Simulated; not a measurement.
`N[CH2][Zn][F]` + H₂O → `O[CH2][Zn][F]` + NH₃  (formal hydrolysis of a C–N bond)

Computed with an electronic-structure code on PBE0-D4/def2-TZVP structures; ΔE is electronic, products minus reactants. CBS: MP2 limit from def2 TZ/QZ plus the TZ coupled-cluster correction, frozen cores. This one scheme is used for every species. DFT in def2-TZVPP. B3LYP here is the variant with VWN-RPA as its local correlation; programs differ in this. Scalar relativity is left out up to krypton. One conformer a species, not always the lowest.

| species | B3LYP energy (Eh) |
| --- | --- |
| `N[CH2][Zn][F]` | -1974.66238 |
| H₂O | -76.46667 |
| `O[CH2][Zn][F]` | -1994.53538 |
| NH₃ | -56.58862 |

Work out ΔE.

ΔE = (-1994.53538) + (-56.58862) − (-1974.66238) − (-76.46667) = 0.00505 Eh = +13.3 kJ/mol. CCSD(T)/CBS gives +24.4 kJ/mol.

Largest T1 diagnostic among the species: 0.016.

From PBE to PBE0 (25 % exact exchange), in def2-TZVPP and without D4, ΔE moves by +5.3 kJ/mol. In def2-TZVPP, CCSD(T) changes the Hartree–Fock value by +4.6 kJ/mol (the triples alone add −0.2 kJ/mol) and MP2 changes it by +8.8 kJ/mol.

Wall times of runs on species here (3 to 7 atoms): CCSD(T)/def2-TZVPP single point (2 runs), 0.3 to 1.6 s each on 2 threads; PBE0-D4/def2-TZVP vibrational analysis (3 runs), 0.8 to 55 s each on 2 to 4 threads. They ran on AMD EPYC 7R13 or Arm Neoverse V2 (where recorded). Some hosts were shared, and the program was a development build.
